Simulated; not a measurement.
The program was given this input:
Input:
```yaml
crystal:
  periodic: [false, false, false]
  atoms:
    - {symbol: C, position_ang: [0.00175930, -0.00079138, 0.33446282]}
    - {symbol: C, position_ang: [0.00804284, -0.00361788, 1.52903105]}
    - {symbol: C, position_ang: [-0.00590540, 0.00265640, -1.12268107]}
    - {symbol: H, position_ang: [0.03996787, 1.03022063, -1.47944750]}
    - {symbol: H, position_ang: [0.85747672, -0.55120368, -1.48748952]}
    - {symbol: H, position_ang: [-0.92082503, -0.46849982, -1.47793980]}
basis:
  gaussian:
    orbitals: cc-pVDZ
hamiltonian:
  xc: b3lyp
magnetization: {spin_polarized: true, initial_magnetization: 1}
```

Task: Estimate the <S^2> that B3LYP/cc-pVDZ returns for this input.

Result: 0.770

Task: What number of basis functions does B3LYP/cc-pVDZ give?

Result: 57

Task: Estimate the total energy that B3LYP/cc-pVDZ returns for this input.

Result: -115.937001 Ha
